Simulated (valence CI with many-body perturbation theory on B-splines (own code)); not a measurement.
Results of a calculation; reference values are marked as such.
## Energy levels of Hs XXVIII

Method: configuration interaction combined with many-body perturbation theory (CI+MBPT): three valence electrons over a frozen Dirac-Fock core [Xe] 4f14 5d10, radial functions for each j: 8 s, 8 p, 9 d, 9 f, 6 g, 3 h, 2 i, with the one-electron correlation potential Σ1 (screened to all orders), the two-electron term Σ2, the three-electron term Σ3, Breit, model QED; selected single and double excitations, second order for the rest (own B-spline code, finite nucleus).

The last digits are not significant, and no measured levels were compared; by estimate large intervals hold to a few tenths of a per cent, small ones and those within an open d or f shell to about a per cent. Core correlation moves these levels by up to 10000 cm⁻¹, and in measured spectra 5 to 20 % of such shifts remained as error; rates that hang on mixing are uncertain with them. The start configuration was taken from a lighter ion of the sequence.

Levels 46 to 63 of 63, with energies above the lowest level, (5f5/2^3) J=9/2. "Leading %" is the weight of the configuration and term that name the level; weights of strongly mixed levels are sums over their largest components and can fall short. In the jj column 3d3/2^4 stands for four electrons in 3d with j = 3/2.

| No. | Configuration | Term | J | E (cm⁻¹) | Leading % | Second component | Leading jj |
| --- | --- | --- | --- | --- | --- | --- | --- |
| 46 | 5f3 | 4G° | 11/2 | 136690 | 40 | 34 % 5f3 2I° | 5f5/2 5f7/2^2 (95 %) |
| 47 | 5f2 6s | 4F | 9/2 | 137620 | 50 | 45 % 5f2 6s 2G | 5f7/2^2 6s (99 %) |
| 48 | 5f2 6s | 2I | 13/2 | 138850 | 58 | 42 % 5f2 6s 4H | 5f7/2^2 6s (78 %) |
| 49 | 5f3 | 2I° | 13/2 | 140400 | 87 | 12 % 5f3 2K° | 5f5/2 5f7/2^2 (98 %) |
| 50 | 5f3 | 2D° | 3/2 | 143350 | 47 | 37 % 5f3 4D° | 5f5/2 5f7/2^2 (96 %) |
| 51 | 5f3 | 2L° | 17/2 | 144080 | 100 |  | 5f5/2 5f7/2^2 (100 %) |
| 52 | 5f2 6s | 2F | 7/2 | 148170 | 59 | 30 % 5f2 6s 2G | 5f7/2^2 6s (98 %) |
| 53 | 5f2 6s | 2H | 11/2 | 148380 | 55 | 35 % 5f2 6s 2I | 5f7/2^2 6s (93 %) |
| 54 | 5f3 | 2F° | 5/2 | 149650 | 50 | 30 % 5f3 4D° | 5f5/2 5f7/2^2 (96 %) |
| 55 | 5f2 6s | 2D | 5/2 | 160870 | 50 | 40 % 5f2 6s 4P | 5f7/2^2 6s (99 %) |
| 56 | 5f3 | 2F° | 7/2 | 161590 | 42 | 40 % 5f3 2G° | 5f5/2 5f7/2^2 (57 %) |
| 57 | 5f3 | 2G° | 9/2 | 162430 | 75 | 10 % 5f3 2H° | 5f5/2 5f7/2^2 (65 %) |
| 58 | 5f3 | 2K° | 15/2 | 166280 | 55 | 28 % 5f3 4I° | 5f7/2^3 (88 %) |
| 59 | 5f2 6s | 2P | 3/2 | 170110 | 56 | 36 % 5f2 6s 2D | 5f7/2^2 6s (92 %) |
| 60 | 5f3 | 2F° | 7/2 | 171350 | 55 | 35 % 5f3 2G° | 5f5/2 5f7/2^2 (88 %) |
| 61 | 5f3 | 2G° | 9/2 | 178150 | 56 | 26 % 5f3 2H° | 5f7/2^3 (70 %) |
| 62 | 5f3 | 2H° | 11/2 | 184810 | 53 | 29 % 5f3 4G° | 5f7/2^3 (93 %) |
| 63 | 5f3 | 2D° | 3/2 | 184840 | 46 | 37 % 5f3 2P° | 5f7/2^3 (97 %) |

Time and hardware: a run of the calculation behind this took 2.9 min (wall time) on one thread of Intel Xeon Platinum 8488C (Sapphire Rapids). The host was shared with other jobs, which can slow a run.
